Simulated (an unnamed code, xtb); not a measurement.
**Relative energy of two isomers of C7H6**

Structure I is `C#CC1=CCC=C1`, a singlet and structure II is `C=C=C=CC#CC`, a singlet. Both are isolated molecules in the gas phase, relaxed with r2SCAN-D4/def2-SVP.

Quicker runs give these differences E(II) − E(I): GFN2-xTB +1.562 eV; HF/STO-3G +2.456 eV (at GFN2-xTB geometries); r2SCAN-D4/def2-SVP//GFN2-xTB +1.450 eV.

**Question.** Estimate E(II) − E(I) at the level CCSD(T)/def2-SVP + ΔMP2/def2-TZVPP.

**Answer.** Calculated at CCSD(T)/def2-SVP + ΔMP2/def2-TZVPP: E(II) − E(I) = +1.625 eV, so structure I lies lower.

Level by level:

```csv
level,geometry,E(II) − E(I) (eV),departure from the last row (eV),"job, with rough time for the two"
GFN2-xTB,GFN2-xTB,+1.562,−0.063,optimisation
HF/STO-3G,GFN2-xTB,+2.456,+0.831,"single point, 0.82 s"
r2SCAN-D4/def2-SVP//GFN2-xTB,GFN2-xTB,+1.450,−0.176,"single point, 3.6 s"
r2SCAN-D4/def2-SVP,r2SCAN-D4/def2-SVP,+1.460,−0.165,"optimisation, 50 s"
HF/def2-SVP,r2SCAN-D4/def2-SVP,+1.614,−0.011,part of the CCSD(T) run
MP2/def2-SVP,r2SCAN-D4/def2-SVP,+1.789,+0.163,part of the CCSD(T) run
CCSD(T)/def2-SVP,r2SCAN-D4/def2-SVP,+1.634,+0.009,single point
CCSD(T)/def2-SVP + ΔMP2/def2-TZVPP,r2SCAN-D4/def2-SVP,+1.625,,"single point, 77 s"
```

As drawn, II has 1 C=C in place of 2 C–C. Structure I has a 5-membered ring, II no ring.

The levels shown agree on the order. The largest departure from CCSD(T)/def2-SVP + ΔMP2/def2-TZVPP is that of HF/STO-3G, 0.831 eV. A small imaginary or near-zero mode remains, so no thermal terms are given. The last row adds to CCSD(T) the change of the MP2 difference between the two basis sets, here −0.009 eV.

The correlated steps freeze 7 core orbitals. Programs: unnamed code, xtb 6.7.1; the last row on 2 threads of Intel(R) Xeon(R) Processor @ 2.70GHz on a shared host.
